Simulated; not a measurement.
All-electron atom: Po38+ in [Kr] 4d10 (the NIST ground configuration). All-electron calculation, scalar-relativistic Kohn-Sham, PBE, spin-polarised, spherical densities, finite nucleus; Fermi nuclear charge, rms radius 5.5628 fm. Program: a radial shooting solver on a logarithmic mesh with Libxc functionals.

X-ray form factor f0, the Fourier transform of the density (f0(0) = 46):

sin(theta)/lambda (1/angstrom),f0 (electrons)
0.05,45.940
0.1,45.759
0.15,45.461
0.2,45.050
0.25,44.529
0.3,43.905
0.4,42.379
0.5,40.542
0.6,38.473
0.8,33.968
1,29.476
1.25,24.547
1.5,20.738
2,16.071

Time and hardware: the calculation behind this took 0.21 s of wall time on one thread (processor not recorded).
